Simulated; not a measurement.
The gradient vanishes at this geometry of CH2F2Si (point group C2v).

```xyz
6

F      1.6129     1.0664     0.0624
Si    -0.8875     0.0066    -0.0261
F      1.5975    -1.0906     0.0354
C      0.8435    -0.0064     0.0257
H     -1.5924    -1.2809    -0.0649
H     -1.5740     1.3047    -0.0325
```
Charge 0, spin multiplicity 1.

**Question.** Minimum or saddle, according to PBE0/def2-TZVP, restricted as run?

**Answer.** First-order saddle, 186i cm⁻¹. Vibrational wavenumbers (cm⁻¹): 186i, 251, 435, 474, 537, 612 (the lowest ones). The lowest imaginary mode moves mainly H5, H6. Stepping along it and relaxing lowers the energy by 0.015 eV: the bonds are kept (that point against this one: another conformation, F–C–Si–H torsions 28/166° against 0/180°), and the point group is then Cs (minimum). Another start of this set ends 4.06 eV lower than the final point (C=[Si](F)F; C2v).
